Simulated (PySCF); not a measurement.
Al2(mu-OMe)2(F)4 (C2H6Al2F4O2), SMILES C[O][Al]([F])[F].C[O][Al]([F])[F] (of the two monomers; the molecule is their bridged dimer), neutral, multiplicity 1.

Coordinates come from a B3LYP-D3(BJ)/def2-SVP optimisation. The isomer is the one that the SMILES or the coordinates give; other isomers of the formula were not compared. Other conformers were not sampled.

Two levels are set side by side: TDDFT-PBE/def2-SVP (PySCF) and TDDFT-PBE0/def2-SVP (PySCF). Vertical, same geometry. The lowest singlet is HOMO→LUMO 100 % with PBE and HOMO→LUMO 96 % with the other functional; states are paired by order. Differences are taken from unrounded values.

```
quantity                              TDDFT-PBE0
------------------------------------  ----------
lowest singlet excitation (eV)              8.13
lowest triplet excitation (TDA) (eV)        7.87
```

Q: What does TDDFT-PBE give, and how far is it from TDDFT-PBE0? (An estimate is asked for; the answer gives what the named calculation found.)

A: 
| quantity | TDDFT-PBE | TDDFT-PBE minus TDDFT-PBE0 |
|---|---|---|
| lowest singlet excitation (eV) | 6.89 | -1.24 |
| lowest triplet excitation (TDA) (eV) | 6.74 | -1.13 |

A lower first singlet is the usual sign of a functional without exact exchange. Differences between two approximate levels are no errors against the true value.

Rough cost on one machine, each run with all the roots and properties that it gave: TDDFT-PBE0 against TDDFT-PBE about 4 times.
